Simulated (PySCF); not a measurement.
CF3CH(OH)CH3, C3H5F3O.
Cartesian coordinates in Å at the GFN2-xTB level; atoms count from 1:
```xyz
12
C3H5F3O angstrom
C      1.121   -0.860    0.010
C      0.151    0.235   -0.416
O      0.715    1.482   -0.130
C     -1.183    0.071    0.329
F     -1.804   -1.068   -0.005
F     -2.028    1.075    0.021
F     -1.055    0.075    1.658
H      0.697   -1.839   -0.194
H      2.050   -0.742   -0.539
H      1.330   -0.764    1.072
H     -0.091    0.141   -1.489
H      0.096    2.192   -0.343
```

Computed, not measured: PySCF, TDDFT CAM-B3LYP/def2-SVPD, vertical, gas phase, core orbitals frozen in the response.

Transition dipole moments from the ground state, in atomic units and in the frame of the coordinates above (overall signs are arbitrary), for the states with f of 0.002 or more among the lowest 7:

```tsv
state	E (hartree)	μx	μy	μz
S1	0.2844	-0.128	-0.071	0.085
S2	0.3322	0.098	0.135	0.301
S3	0.3415	-0.193	0.033	-0.018
S4	0.3506	-0.116	-0.095	-0.416
S5	0.3600	0.172	0.106	-0.057
S6	0.3769	-0.053	-0.146	0.052
S7	0.3801	-0.185	0.144	0.214
```

Work out the oscillator strengths.

f = (2/3) ΔE |μ|² with ΔE in hartree (27.2114 eV).

```tsv
state	|μ|² (au)	|μ| (D)	f
S1	0.029	0.43	0.005
S2	0.118	0.87	0.026
S3	0.039	0.50	0.009
S4	0.196	1.12	0.046
S5	0.044	0.53	0.011
S6	0.027	0.42	0.007
S7	0.101	0.81	0.026
```

Which bond between heavy atoms lies closest to the direction of the S4 transition dipole?

C4–F7, at 16° from it; next C4–F5 at 57°.

What angle do the transition dipoles of S2 and S4 make?

|cos θ| = |μa·μb| / (|μa| |μb|) = 0.98, so θ ≈ 11° (taken between 0 and 90°, since the signs are arbitrary).

How is the summed strength of these states shared among x, y and z?

(2/3) Σ ΔE μα² gives 0.033 for x, 0.021 for y and 0.075 for z, 0.129 in all.

What peak molar absorption coefficient would the strongest computed level give as a lone Gaussian band 0.5 eV wide at half height?

ε(max) = 2.175×10⁸ f / FWHM, with the width in cm⁻¹. S4: 2.175×10⁸ × 0.0458 / 4033 ≈ 2500 L mol⁻¹ cm⁻¹.

One conformer stands for the species.

Without π bonds the low states may be Rydberg-like; a valence basis with one diffuse set may place them up to an eV too high.

The TDDFT CAM-B3LYP/def2-SVPD run behind this (12 atoms in its input) took 32 s of wall time on one thread (processor not recorded).
